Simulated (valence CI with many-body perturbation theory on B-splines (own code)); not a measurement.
Values are calculated unless marked as measured or tabulated.
## Hyperfine factors and g values of Cf67+

Level of theory: valence CI with perturbative core correlation (CI+MBPT): three valence electrons over a frozen Dirac-Fock core [Ar] 3d10, radial functions for each j: 11 s, 11 p, 9 d, 7 f, 5 g, 2 h, 1 i, with the one-electron correlation potential Σ1, the two-electron term Σ2, the three-electron term Σ3, Breit, model QED; selected CI, second order for the rest (own B-spline code, finite nucleus).

No measured spectrum was set against this ion. As an estimate, large intervals hold to a few tenths of a per cent, small ones and those within an open d or f shell to about a per cent.

A/g_I is the dipole constant over the nuclear g factor μ/I (μ in nuclear magnetons, uniformly magnetised nucleus), B/Q the quadrupole constant per barn. Both hold the static response of the core; the bare values leave it out. Large factors of s and p1/2 electrons are usually good to 5 to 10 %; those of open d and f shells near neutrality can be off by tens of per cent, and small factors of p3/2, d and f electrons come from cancelling terms and can be off by a factor of two or in sign, in half-filled shells by more. B is blank for J = 1/2, where it vanishes, and for nearly pure S terms. Energies count from the lowest level.

Levels are named by their leading jj configuration (3d3/2^4 stands for four electrons in 3d with j = 3/2), which in mixed levels can hold well under half, so a name can repeat and another be missing. Letters in brackets count levels of one name in rising energy.

| Level | E (× 10³ cm⁻¹) | g | A/g_I (MHz) | A/g_I bare | B/Q (MHz/b) | B/Q bare |
| --- | --- | --- | --- | --- | --- | --- |
| (4s^2 4p1/2) J=1/2 | 0.00 | 0.651 | 3020000 | 2950000 |  |  |
| (4s 4p1/2^2) J=1/2 | 1343.3 | 2.056 | 8170000 | 7960000 |  |  |
| (4s^2 4p3/2) J=3/2 | 3608.4 | 1.323 | 184000 | 177000 | 406000 | 396000 |
| (4s 4p1/2 4p3/2) J=3/2 [a] | 4777.1 | 1.624 | 1660000 | 1610000 | 331000 | 323000 |
| (4s 4p1/2 4p3/2) J=5/2 | 4884.1 | 1.331 | 2340000 | 2280000 | 353000 | 345000 |
| (4s 4p1/2 4p3/2) J=3/2 [b] | 5022.1 | 1.008 | 179000 | 173000 | 199000 | 194000 |
| (4s 4p1/2 4p3/2) J=1/2 | 5043.6 | 1.292 | -3400000 | -3310000 |  |  |
| (4s^2 4d3/2) J=3/2 | 5639.7 | 0.800 | 69000 | 70100 | 75900 | 75400 |
| (4s^2 4d5/2) J=5/2 | 6336.8 | 1.193 | 54200 | 54500 | 74300 | 73200 |
| (4p1/2^2 4p3/2) J=3/2 | 6356.6 | 1.311 | 208000 | 201000 | 382000 | 373000 |
| (4s 4p1/2 4d3/2) J=3/2 [a] | 6705.4 | 0.511 | -678000 | -658000 | 74800 | 73900 |
| (4s 4p1/2 4d3/2) J=5/2 | 6807.8 | 1.015 | 2280000 | 2220000 | 48500 | 48600 |
| (4s 4p1/2 4d3/2) J=1/2 | 6964.2 | 0.419 | -3570000 | -3480000 |  |  |
| (4s 4p1/2 4d3/2) J=3/2 [b] | 6995.0 | 1.247 | 2220000 | 2170000 | 50300 | 49600 |
| (4s 4p1/2 4d5/2) J=5/2 [a] | 7520.6 | 1.357 | 748000 | 732000 | 72600 | 71400 |
| (4s 4p1/2 4d5/2) J=7/2 | 7603.0 | 1.233 | 1610000 | 1570000 | 33800 | 33600 |
| (4s 4p1/2 4d5/2) J=5/2 [b] | 7673.6 | 1.032 | -18600 | -15700 | 77800 | 76400 |
| (4s 4p1/2 4d5/2) J=3/2 | 7692.6 | 1.115 | -2100000 | -2040000 | 37300 | 36900 |
| (4p1/2^2 4d3/2) J=3/2 | 8245.4 | 0.782 | 93100 | 91200 | 74800 | 74300 |
| (4s^2 4f5/2) J=5/2 | 8396.2 | 0.849 | 14100 | 16200 | 25300 | 23000 |
| (4s 4p3/2^2) J=5/2 | 8443.5 | 1.444 | 1790000 | 1740000 | 57000 | 55700 |
| (4s^2 4f7/2) J=7/2 | 8625.7 | 1.136 | 27300 | 28200 | 25800 | 22100 |
| (4s 4p3/2^2) J=1/2 | 8646.5 | 1.953 | 8210000 | 8000000 |  |  |
| (4s 4p3/2^2) J=3/2 | 8683.3 | 1.192 | -1420000 | -1380000 | -45300 | -44400 |
| (4p1/2^2 4d5/2) J=5/2 | 9043.4 | 1.188 | 1730 | 5480 | 62000 | 61100 |
| (4s 4p1/2 4f5/2) J=5/2 [a] | 9569.5 | 0.703 | -477000 | -463000 | 22300 | 20000 |
| (4s 4p1/2 4f5/2) J=7/2 | 9655.1 | 0.994 | 1580000 | 1540000 | -10000 | -11500 |
| (4s 4p1/2 4f5/2) J=5/2 [b] | 9709.8 | 1.060 | 1100000 | 1070000 | 45500 | 43100 |
| (4s 4p1/2 4f5/2) J=3/2 | 9715.7 | 0.646 | -2200000 | -2140000 | 321 | -665 |
| (4s 4p1/2 4f7/2) J=7/2 [a] | 9817.4 | 1.220 | 368000 | 360000 | 18400 | 14800 |
| (4s 4p1/2 4f7/2) J=9/2 | 9905.3 | 1.181 | 1250000 | 1220000 | -21700 | -24400 |
| (4p1/2 4p3/2^2) J=3/2 | 9913.2 | 1.446 | -357000 | -349000 | 15300 | 15000 |
| (4p1/2 4p3/2^2) J=5/2 | 9928.0 | 1.181 | 791000 | 769000 | 13300 | 13000 |
| (4s 4p1/2 4f7/2) J=7/2 [b] | 9934.5 | 1.054 | 43300 | 44400 | 52200 | 48300 |
| (4s 4p1/2 4f7/2) J=5/2 | 9952.7 | 1.063 | -1500000 | -1460000 | -286 | -2640 |
| (4p1/2 4p3/2^2) J=1/2 | 10026 | 0.656 | 3040000 | 2960000 |  |  |
| (4s 4p3/2 4d3/2) J=3/2 [a] | 10417 | 1.278 | 889000 | 865000 | -2090 | -2720 |
| (4s 4p3/2 4d3/2) J=1/2 [a] | 10419 | 2.222 | 3880000 | 3770000 |  |  |
| (4s 4p3/2 4d3/2) J=5/2 [a] | 10423 | 1.227 | 1130000 | 1110000 | 161000 | 157000 |
| (4s 4p3/2 4d3/2) J=7/2 | 10470 | 1.217 | 1280000 | 1240000 | 454000 | 444000 |

The run behind this took 1.7 min on one thread of Arm Neoverse V2. The host was shared with other jobs.
